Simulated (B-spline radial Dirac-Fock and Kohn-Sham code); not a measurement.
# Ionisation of each subshell: Md³⁺

System: Md³⁺, [Rn] 5f12, inside a Watson sphere of charge -3 and radius 2.4 Å (a model of the Madelung potential; inside it an electron's potential energy is raised by 18.0 eV); nuclear rms radius 5.8921 fm (A = 258).

Calculated with a B-spline atomic structure program, using Dirac-Fock ΔSCF + Breit + QED. The model has no electron correlation. Energies are counted from the vacuum level. Subshells whose hole state is unreliable or did not converge are left out.

All terms are in eV, carry their sign (relaxation lowers the binding energy) and add up to the binding energy; ⟨r⟩ is the mean radius of the orbital in the initial state.

```
subshell  −ε (Koopmans)  relaxation    Gaunt  retardation  self-energy  vacuum polarisation  binding energy  ⟨r⟩ (bohr)
      1s       146684.9     -115.60  -741.21        72.28      -505.12               146.17        145541.4       0.012
      2s        28637.6      -69.66   -95.19         7.71       -88.49                25.16         28417.1       0.049
   2p1/2        27687.5      -76.28  -158.90        13.73       -12.41                 4.20         27457.9       0.039
   2p3/2        21523.4      -68.00   -94.95        23.92        -8.27                -0.69         21375.4       0.050
      3s         7540.3      -40.75   -19.76         1.69       -20.80                 5.99          7466.7       0.127
   3p1/2         7104.4      -42.64   -32.48         2.22        -3.51                 1.12          7029.1       0.119
   3p3/2         5637.1      -38.04   -18.86         5.01        -2.31                -0.22          5582.7       0.139
   3d3/2         4965.8      -42.16   -14.38         1.48         1.17                -0.25          4911.7       0.120
   3d5/2         4688.0      -40.74   -10.19         1.61         0.50                -0.23          4639.0       0.126
      4s         2079.1      -20.47    -4.84         0.42        -5.74                 1.67          2050.1       0.274
   4p1/2         1875.2      -20.77    -8.02         0.51        -0.87                 0.30          1846.4       0.271
   4p3/2         1470.6      -18.33    -4.18         1.26        -0.56                -0.07          1448.7       0.309
   4d3/2         1150.8      -18.83    -2.58         0.22         0.35                -0.08          1129.9       0.303
   4d5/2         1079.0      -18.15    -1.54         0.26         0.18                -0.07          1059.7       0.314
      5s          506.4       -9.01    -1.17         0.09        -1.54                 0.45           495.2       0.561
   5p1/2          419.8       -8.67    -1.89         0.10        -0.20                 0.07           409.2       0.577
   5p3/2          315.1       -7.14    -0.87         0.30        -0.12                -0.02           307.2       0.656
   5d3/2          186.3       -6.24    -0.37         0.02         0.10                -0.02           179.8       0.717
   5d5/2          170.3       -5.80    -0.15         0.04         0.06                -0.02           164.5       0.745
      5f          25.90       -3.36     0.15        -0.03         0.05                -0.01           22.70       1.036
      6s          85.61       -1.69    -0.22         0.01        -0.32                 0.09           83.49       1.236
   6p1/2          56.75       -1.44    -0.31         0.01        -0.03                 0.01           54.99       1.351
   6p3/2          38.30       -0.84    -0.11         0.04        -0.01                -0.01           37.37       1.597
```

For the deepest level, K (1s), the Breit terms make up -0.460 % of the binding energy, QED -0.247 % and orbital relaxation -0.079 %.

Spin-orbit splittings: 2p 6082.5 eV, 3p 1446.4 eV, 3d 272.7 eV, 4p 397.6 eV, 4d 70.22 eV, 5p 102.0 eV, 5d 15.30 eV.
